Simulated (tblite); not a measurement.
What does the GFN2-xTB structure of `C#C[C@@H]([SiH3])[C@H](C)[SiH3]` look like in three dimensions?

```
atom  x, y, z in Å
C1     0.437    2.796   -0.971
C2     0.517    1.624   -0.737
C3     0.631    0.226   -0.393
Si4    2.275    0.011    0.580
C5    -0.631   -0.239    0.355
C6    -0.469   -1.657    0.895
Si7   -2.170   -0.129   -0.775
H8     0.354    3.816   -1.201
H9     0.715   -0.344   -1.328
H10    2.090    0.500    1.948
H11    2.668   -1.400    0.592
H12    3.311    0.789   -0.099
H13   -0.771    0.433    1.210
H14   -0.229   -2.348    0.089
H15    0.327   -1.709    1.638
H16   -1.390   -1.995    1.367
H17   -2.348    1.231   -1.275
H18   -1.980   -1.053   -1.898
H19   -3.347   -0.541   -0.005
```

Any rigid rotation of these coordinates is as good. Atoms count from 1 in this order. Of the pairs four or more bonds apart, Si4···H15 is among the closest relative to their van der Waals radii: 2.81 Å, 85 % of the sum of Bondi's values. Si4 (SiH3 silicon) is tetrahedral (angles from 108.1° to 110.4°). Si7 (SiH3 silicon) is tetrahedral (angles from 108.1° to 110.7°). The 4 C–C bonds span 1.198 Å (C1≡C2, drawn triple) to 1.539 Å (C3–C5, drawn single), a spread of 0.341 Å.

Bonds between heavy atoms (Å): C1≡C2 1.198, C2–C3 1.444, C3–Si4 1.922, C3–C5 1.539, C5–C6 1.526, C5–Si7 1.913.

The geometry is computed with GFN2-xTB (gas phase).

Point group: C1 (no symmetry element, even within 0.4 Å). Its GFN2-xTB frequencies are all real (lowest 46 cm⁻¹). The numbers are those of one conformer (C2–C3–C5–C6 -172°). 3 starts were optimised and ended at 0.00, 0.16 and 0.16 kcal/mol (GFN2-xTB); the lowest of these is shown.

Wall time of the runs with 19 atoms in the input: GFN2-xTB harmonic vibrations run, 1.4 s; GFN2-xTB geometry optimisation, 2.2 s. They ran on one thread of Arm Neoverse N1. This isn't a like-for-like benchmark. The hosts were shared with other jobs.
